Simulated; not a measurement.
Cd, configuration [Kr] 4d10 5s2. Method: Dirac Kohn-Sham, LDA (Slater exchange, VWN5 correlation), spin-unpolarised, spherical densities, finite nucleus; Fermi nuclear charge, rms radius 4.6087 fm; computed with a radial shooting solver on a logarithmic mesh with Libxc functionals.

Unscreened Slater integrals over Kohn-Sham orbitals (hartree). Large and small components are both included. Empty in this configuration: 5p1/2.

integral,value
"F0(5s1/2,5s1/2)",0.31572
"F0(5s1/2,4d5/2)",0.39310
"G2(5s1/2,4d5/2)",0.060619
"F0(5s1/2,4d3/2)",0.39398
"G2(5s1/2,4d3/2)",0.058211
"F0(5s1/2,4p3/2)",0.40570
"G1(5s1/2,4p3/2)",0.021828
"F0(5s1/2,5p1/2)",0.25317
"G1(5s1/2,5p1/2)",0.14967
"F0(4d5/2,4d5/2)",0.70240
"F2(4d5/2,4d5/2)",0.34340
"F4(4d5/2,4d5/2)",0.22283
"F0(4d5/2,4d3/2)",0.70800
"F2(4d5/2,4d3/2)",0.34632
"G2(4d5/2,4d3/2)",0.34612
"G4(4d5/2,4d3/2)",0.22470
"F0(4d5/2,4p3/2)",0.79476
"F2(4d5/2,4p3/2)",0.38702
"G1(4d5/2,4p3/2)",0.48725
"G3(4d5/2,4p3/2)",0.29673
"F0(4d5/2,5p1/2)",0.28578
"G3(4d5/2,5p1/2)",0.020465
"F0(4d3/2,4d3/2)",0.71372
"F2(4d3/2,4d3/2)",0.34940
"F0(4d3/2,4p3/2)",0.80259
"F2(4d3/2,4p3/2)",0.39268
"G1(4d3/2,4p3/2)",0.49575
"G3(4d3/2,4p3/2)",0.30212
"F0(4d3/2,5p1/2)",0.28612
"G1(4d3/2,5p1/2)",0.025393
"F0(4p3/2,4p3/2)",0.92801
"F2(4p3/2,4p3/2)",0.48436
"F0(4p3/2,5p1/2)",0.29061
"G2(4p3/2,5p1/2)",0.0084677
"F0(5p1/2,5p1/2)",0.21724

Cost: the calculation behind this took 0.16 s of wall time on one thread of Intel Xeon Platinum 8488C. The host was shared with other jobs.
